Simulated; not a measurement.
The numbers below are computed, except where a source is named.
The californium ion Cf+, configuration [Rn] 5f10 7s1. Level of theory: scalar-relativistic Kohn-Sham, PBE, spin-polarised, spherical densities, point nucleus; open shells are filled with parallel spins first (spin-orbit coupling, left out, can overturn this in heavy ions) (a radial shooting solver on a logarithmic mesh with Libxc functionals).

Unscreened Slater integrals over Kohn-Sham orbitals (eV). They are taken over the spin-up orbitals.

F0(7s,7s): 6.9285
F0(7s,5f): 8.7577
G3(7s,5f): 0.51215
F0(7s,6p): 8.4893
G1(7s,6p): 0.89629
F0(7s,6s): 8.6958
G0(7s,6s): 0.32514
F0(5f,5f): 21.144
F2(5f,5f): 10.324
F4(5f,5f): 6.6912
F6(5f,5f): 4.8962
F0(5f,6p): 16.770
F2(5f,6p): 7.3267
G2(5f,6p): 4.8785
G4(5f,6p): 3.5642
F0(5f,6s): 19.640
G3(5f,6s): 6.1424
F0(6p,6p): 14.865
F2(6p,6p): 8.0870
F0(6p,6s): 16.422
G1(6p,6s): 9.9550
F0(6s,6s): 18.841

Derived for the open shells (J is the average intra-shell exchange parameter used in DFT+U). 5f: F4/F2 = 0.648, F6/F2 = 0.474, J = (286 F2 + 195 F4 + 250 F6)/6435 = 0.8518 eV.

Timing: the run behind this took 0.47 s on one thread (processor not recorded).
